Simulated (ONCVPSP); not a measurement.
**How hard is this uranium (U) ONCV potential?**

U (Z = 92), optimised norm-conserving Vanderbilt (ONCV), made with ONCVPSP 4.0.1 (LDA (Perdew-Wang 92), scalar-relativistic). Core [Xe] 4f14 5d10, reference 5f3 6s2 6p6 6d1 7s2. Waves: 6s+7s: rc 1.95 bohr, ncon 4, nbas 9, qcut 5.3 1/bohr, 2 projectors; 6p: rc 2.55 bohr, ncon 4, nbas 8, qcut 6 1/bohr, 2 projectors, debl 1 Ha; 6d: rc 3.50 bohr, ncon 4, nbas 8, qcut 5.4 1/bohr, 2 projectors, debl 3.1 Ha; 5f: rc 1.50 bohr, ncon 4, nbas 9, qcut 13.2 1/bohr, 3 projectors, debl 3.7 Ha. Local part: polynomial inside 1.50 bohr (lpopt 5, dvloc0 0 Ha). Core correction: Teter function, fcfact 3.5, rcfact 1.

**Question.** For each optimised wave give the share of its norm inside rc, the residual kinetic energy above qcut (Ha) and the cutoffs (Ha) for errors of 10, 1, 0.1 and 0.01 mHa per electron.

**Answer.**

| wave | norm inside rc | residual KE | 10 mHa | 1 mHa | 0.1 mHa | 0.01 mHa |
| --- | --- | --- | --- | --- | --- | --- |
| 6s | 0.857 | 1.0e-04 | 9.4 | 11.8 | 14.7 | 57.4 |
| 7s | 0.048 | 4.0e-05 | 7.6 | 10.7 | 13.3 | 20.6 |
| 6p | 0.881 | 5.9e-08 | 6.0 | 10.3 | 12.9 | 14.7 |
| p projector 2 | 0.111 | 1.5e-07 | 3.8 | 10.0 | 12.9 | 15.1 |
| 6d | 0.644 | 1.5e-09 | 3.5 | 5.0 | 6.5 | 7.9 |
| d projector 2 | 0.173 | 4.6e-07 | 5.3 | 6.1 | 11.3 | 13.2 |
| 5f | 0.606 | 6.4e-08 | 43.5 | 54.2 | 63.1 | 70.5 |
| f projector 2 | 0.104 | 3.0e-08 | 45.3 | 56.8 | 66.3 | 73.7 |
| f projector 3 | 0.115 | 3.6e-07 | 50.8 | 62.5 | 71.9 | 79.1 |

The occupied waves need 54 Ha and 63 Ha for 1 and 0.1 mHa. Note: ghosts flagged at negative energy: s at -30.8 eV; GHOST(+) flagged for p at 75.9 eV, d at 131.9 eV. A true bound ghost makes a file unfit for plane-wave use. 1 of 4 tests not solved or not reliable.

The ONCVPSP run behind this took 8.8 s of wall time on one thread (processor not recorded).
